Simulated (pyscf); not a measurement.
# H₃Si–AlH–AsH₂, singlet

Gas-phase minimum from PySCF at ωB97X-D3(BJ)/def2-SVP, one conformer. 

```
Al
H 1 1.5894
As 1 2.4100 2 118.69
H 3 1.5193 1 92.80 2 47.12
H 3 1.5194 4 94.32 1 -92.80
Si 1 2.4397 2 121.60 4 160.43
H 6 1.4958 1 111.60 2 162.60
H 6 1.4961 7 108.04 1 124.11
H 6 1.4982 7 107.42 8 115.56
```

Properties at ωB97X-D3(BJ)/def2-SVP:

```
Quantity                                                                                                                                                                                                                          Result
---------------------------------------------------------------------------------------------------------------------  -----------------------------------------------------------------------------------------------------------------
Harmonic wavenumbers, unscaled                                                                                         22, 78, 121, 314, 334, 413, 421, 441, 535, 560, 672, 884, 949, 954, 1011, 1936, 2217, 2228, 2232, 2257, 2268 cm⁻¹
Zero-point energy                                                                                                                                                                                                          29.8 kcal/mol
Rotational symmetry number                                                                                                                                                                                                             1
Entropy of this conformer at 298 K and 1 atm, rigid rotor and harmonic oscillator, modes under 100 cm⁻¹ raised to 100                                                                                                    356.8 J/(mol K)
Dipole moment                                                                                                                                                                                                                     0.57 D
```

Single-point totals, which compare only within one level (frozen core for MP2 and CC):

```csv
level,total energy (hartree)
ωB97X-D3(BJ)/def2-TZVP,-2771.41900
PBE/def2-TZVP,-2770.77442
r²SCAN/def2-TZVP,-2771.34404
B3LYP-D3(BJ)/def2-TZVP,-2771.51883
PBE0-D3(BJ)/def2-TZVP,-2770.90456
M06-2X/def2-TZVP,-2771.36343
ωB97M-D3(BJ)/def2-TZVP,-2771.50331
HF/def2-TZVPP,-2768.55683
MP2/def2-TZVPP,-2769.03982
CCSD/def2-TZVPP,-2769.08949
CCSD(T)/def2-TZVPP,-2769.10833
```

The lowest mode is so soft that the shape along it may change with the basis. Soft torsions are taken as harmonic, which can shift the entropy by several J/(mol K). The CCSD(T) − MP2 part came from the unnamed code, without density fitting, on the same reference. The frozen core leaves the outer d or s,p core shells of the metals and heavy elements correlated in the MP2 and CC values, and def2-TZVPP describes them poorly, so these totals are far from the basis limit. Elements up to Kr have no core potential and no relativistic terms here.
